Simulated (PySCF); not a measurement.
Match the calculated data to a structure.

All candidates are C7H9FGe.

* Dipole: 1.56 D [CAM-B3LYP/def2-SVPD]
* UV, strongest line: among the 10 lowest singlet transitions: S8 at 6.76 eV (183 nm, f = 0.265) [TDDFT CAM-B3LYP/def2-SVPD]
* Valence photoelectron: vertical ionisation energy: 8.44 eV [ΔSCF CAM-B3LYP/def2-SVPD]
* Rotational structure: rotational constants A, B, C: 1.407, 1.065, 0.934 GHz [PBE0-D3(BJ)/def2-SVP]
* NMR, other nuclei: isotropic shieldings of nuclei other than C and H, by class: 270 (1 F), 1458 (1 Ge) ppm [GIAO KT3/pcSseg-1]
* UV, first state: lowest singlet excitation: 4.38 eV (283 nm, f = 0.048) [TDDFT CAM-B3LYP/def2-SVPD]
* Triplet: lowest triplet excitation (Tamm–Dancoff): 2.65 eV [TDA CAM-B3LYP/def2-SVPD]
* 1H NMR: chemical shifts (computed TMS as zero) by class: 6.68 (1 H), 5.96 (1 H), 5.84 (1 H), 5.46 (1 H), 4.97 (1 H), 4.94 (1 H), 4.67 (1 H), 2.09 (1 H), 2.09 (1 H) ppm [GIAO KT3/pcSseg-1]
* 13C NMR: chemical shifts (computed TMS as zero) by class: 173.1 (1 C), 140.2 (1 C), 128.6 (1 C), 115.8 (1 C), 111.1 (1 C), 110.4 (1 C), 23.6 (1 C) ppm [GIAO KT3/pcSseg-1]

The electronic properties come from PySCF, for the isolated species, density fitting. Levels stand in brackets. One conformer (not necessarily the lowest) at the PBE0-D3(BJ)/def2-SVP geometry, without solvent, vibrations or thermal averaging. Relativistic effects, spin–orbit coupling among them, are left out although an element past zinc is present. NMR classes are plain means over equivalent atoms (diastereotopic ones count apart unless rotation or inversion swaps them), as if these changed places fast.

Task: Which candidate is it?
A. `FCc1cc[c]([GeH3])cc1`
B. `C=C[C]1=CC(F)=[CH][Ge@H]1[CH3]`
C. `C=C(C)[C]1=C(F)C=[CH][GeH2]1`
D. `C=[C](F)[Ge@H]1[CH]=CC=[C]1C`
E. `C=C[CH2][Ge@H]1[CH]=CC=[C]1F`

Result: E. It is `C=C[CH2][Ge@H]1[CH]=CC=[C]1F`. Numbering: `[CH2:1]=[CH:2][CH2:3][Ge@H:4]1[CH:5]=[CH:6][CH:7]=[C:8]1[F:9]`. 7 carbons fall into 7 classes; from least to most shielded: vinylic C–F carbon [C8] (173.1 ppm), alkene CH carbon [C6] (140.2 ppm), alkene CH carbon [C2] (128.6 ppm), alkene CH carbon [C7] (115.8 ppm), alkene CH carbon [C5] (111.1 ppm), terminal =CH2 carbon [C1] (110.4 ppm), chain sp3 carbon bound to germanium [C3] (23.6 ppm). Hydrogen classes from least to most shielded: 1 H on an alkene CH carbon, C6 (6.68 ppm), 1 H on an alkene CH carbon, C7 (5.96 ppm), 1 H on an alkene CH carbon, C2 (5.84 ppm), 1 H on an alkene CH carbon, C5 (5.46 ppm), 1 H on a terminal =CH2 carbon, C1 (4.97 ppm), 1 H on a terminal =CH2 carbon, C1 (4.94 ppm), 1 H on a germanium bonded to 3 C and H, Ge4 (4.67 ppm), 1 H on an sp3 carbon bound to germanium, C3 (2.09 ppm), 1 H on an sp3 carbon bound to germanium, C3 (2.09 ppm). The other shieldings belong to: 270 ppm, vinyl fluorine [F9]; 1458 ppm, germanium bonded to 3 C and H [Ge4]. The first electron is taken from the HOMO, whose largest Löwdin shares are 0.25 on an alkene CH carbon, 0.21 on the vinylic C–F carbon, 0.19 on an alkene CH carbon and 0.16 on an alkene CH carbon. The optimised geometry has point group C1 and is an asymmetric top. NMR values of atoms bound to Ge lack the spin–orbit term that these neighbours bring.

The others, at the same levels:
- `C=C(C)[C]1=C(F)C=[CH][GeH2]1` fails: its computed 13C shifts are 157.1 (1 C), 139.6 (1 C), 137.0 (1 C), 120.1 (1 C), 111.5 (1 C), 107.9 (1 C), 25.1 (1 C) ppm, 1H shifts are 6.60 (1 H), 5.92 (1 H), 4.92 (1 H), 4.81 (1 H), 4.68 (2 H), 2.10 (3 H) ppm and lowest singlet excitation is 4.03 eV (307 nm, f = 0.208) (against 4.38 eV).
- `C=[C](F)[Ge@H]1[CH]=CC=[C]1C` fails: its computed 13C shifts are 167.8 (1 C), 142.5 (1 C), 137.3 (1 C), 136.0 (1 C), 119.5 (1 C), 103.4 (1 C), 22.6 (1 C) ppm, 1H shifts are 6.79 (1 H), 6.49 (1 H), 5.88 (1 H), 5.40 (1 H), 4.88 (1 H), 4.61 (1 H), 2.26 (3 H) ppm and rotational constant A is 1.789 GHz (against 1.407 GHz).
- `FCc1cc[c]([GeH3])cc1` fails: it has 5 carbon classes against 7; its computed 13C shifts are 130.3 (1 C), 129.1 (2 C), 127.1 (1 C), 124.5 (2 C), 84.8 (1 C) ppm, 1H shifts are 7.45 (2 H), 7.26 (2 H), 5.12 (2 H), 4.32 (3 H) ppm and lowest singlet excitation is 5.31 eV (234 nm, f = 0.004) (against 4.38 eV).
- `C=C[C]1=CC(F)=[CH][Ge@H]1[CH3]` fails: its computed 13C shifts are 164.3 (1 C), 143.5 (1 C), 132.6 (1 C), 130.4 (1 C), 114.3 (1 C), 88.5 (1 C), -0.9 (1 C) ppm, 1H shifts are 6.52 (1 H), 6.21 (1 H), 5.26 (1 H), 5.18 (1 H), 4.86 (1 H), 4.80 (1 H), 0.52 (3 H) ppm and lowest singlet excitation is 4.08 eV (304 nm, f = 0.230) (against 4.38 eV).

Each candidate is one conformer, not necessarily the lowest. Dipoles, sizes and rotational constants follow the conformer. The torsions of the flexible species, by atom-mapped SMILES:
- `[CH2:1]=[CH:2][CH2:3][Ge@H:4]1[CH:5]=[CH:6][CH:7]=[C:8]1[F:9]`: C1–C2–C3–Ge4 -100°, C2–C3–Ge4–C5 -40°
- `[CH2:1]=[C:2]([CH3:3])[C:4]1=[C:5]([F:6])[CH:7]=[CH:8][GeH2:9]1`: C1–C2–C4–C5 -179°
- `[CH2:1]=[C:2]([F:3])[Ge@H:4]1[CH:5]=[CH:6][CH:7]=[C:8]1[CH3:9]`: C1–C2–Ge4–C5 129°
- `[F:1][CH2:2][c:3]1[cH:4][cH:5][c:6]([GeH3:7])[cH:8][cH:9]1`: F1–C2–C3–C4 -90°
- `[CH2:1]=[CH:2][C:3]1=[CH:4][C:5]([F:6])=[CH:7][Ge@H:8]1[CH3:9]`: C1–C2–C3–C4 178°

Wall times with 18 atoms in the input: KT3/pcSseg-1 NMR shielding (5 runs), 85 s to 3.1 min each; PBE0-D3(BJ)/def2-SVP geometry optimisation (2 runs), 8.1 to 11 min each; TDDFT CAM-B3LYP/def2-SVPD (4 runs), 9.1 to 22 min each. They ran on one thread of Arm Neoverse N1 or Intel Xeon at 2.5 GHz. This isn't a like-for-like benchmark. The hosts were shared with other jobs.
